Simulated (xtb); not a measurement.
HFSi, triplet, at a GFN2-xTB geometry (the spin is typed, not shown lowest), atoms displaced at random by about 0.06 Å a coordinate; xtb 6.7.1 with GFN2-xTB.

This input is right and runs as meant.

Input for xtb:
```
$ xtb mol.xyz --gfn 2 --chrg 0 --uhf 2 --ohess --json

# file mol.xyz
3

Si    -0.42277995    -0.31317433     0.37715664
H     -0.92665142    -1.29911513    -0.48031564
F      0.51185024     0.69065130    -0.58321749
```

It converges to -6.88493 Eh.

Edit:
```diff
-$ xtb mol.xyz --gfn 2 --chrg 0 --uhf 2 --ohess --json
+$ xtb mol.xyz --gfn 2 --chrg 0 --uhf 2 --ohess --optimise --json
```

### Question
Predict the outcome of the edited job.

### Answer
An option is misspelt. The program ignores the option; the run is otherwise unchanged.

Edit:
```diff
-$ xtb mol.xyz --gfn 2 --chrg 0 --uhf 2 --ohess --json
+$ xtb mol.xyz --gfn 3 --chrg 0 --uhf 2 --ohess --json
```

### Question
Predict the outcome of the edited job.

### Answer
--gfn 3 names no method. The program accepts it and gives the same energy as the correct input, -6.88493 Eh, so here the slip does no harm.

Edit:
```diff
-$ xtb mol.xyz --gfn 2 --chrg 0 --uhf 2 --ohess --json
+$ xtb mol.xyz --gfn 2 --chrg 0 --uhf 2 --ohess --alpb eter --json
```

### Question
What does the program do after this edit?

### Answer
The solvent name is misspelt. The program stops before any SCF cycle: `-1- solv_model_loadInternalParam: solvent: 'eter' is not parametrized`.
